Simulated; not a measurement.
All-electron atom: Hg3+ in [Xe] 4f14 5d9 (the NIST ground configuration). All-electron calculation, Dirac Kohn-Sham, PBE, spin-unpolarised, spherical densities, point nucleus; open shells are shared between the two j in proportion to 2j + 1. Program: a radial shooting solver on a logarithmic mesh with Libxc functionals.

Unscreened Slater integrals over Kohn-Sham orbitals (cm^-1). Large and small components are both included.

integral,value
"F0(5d5/2,5d5/2)",141110
"F2(5d5/2,5d5/2)",73696
"F4(5d5/2,5d5/2)",49028
"F0(5d5/2,5d3/2)",143350
"F2(5d5/2,5d3/2)",74815
"G2(5d5/2,5d3/2)",74707
"G4(5d5/2,5d3/2)",49728
"F0(5d5/2,5p3/2)",158610
"F2(5d5/2,5p3/2)",79792
"G1(5d5/2,5p3/2)",97339
"G3(5d5/2,5p3/2)",60400
"F0(5d5/2,5p1/2)",163160
"G3(5d5/2,5p1/2)",55305
"F0(5d3/2,5d3/2)",145720
"F2(5d3/2,5d3/2)",76127
"F0(5d3/2,5p3/2)",161970
"F2(5d3/2,5p3/2)",82535
"G1(5d3/2,5p3/2)",102230
"G3(5d3/2,5p3/2)",63452
"F0(5d3/2,5p1/2)",166900
"G1(5d3/2,5p1/2)",94938
"F0(5p3/2,5p3/2)",185930
"F2(5p3/2,5p3/2)",100260
"F0(5p3/2,5p1/2)",194040
"G2(5p3/2,5p1/2)",101650
"F0(5p1/2,5p1/2)",203750

Time and hardware: the calculation behind this took 0.19 s (wall time) on one thread (processor not recorded).
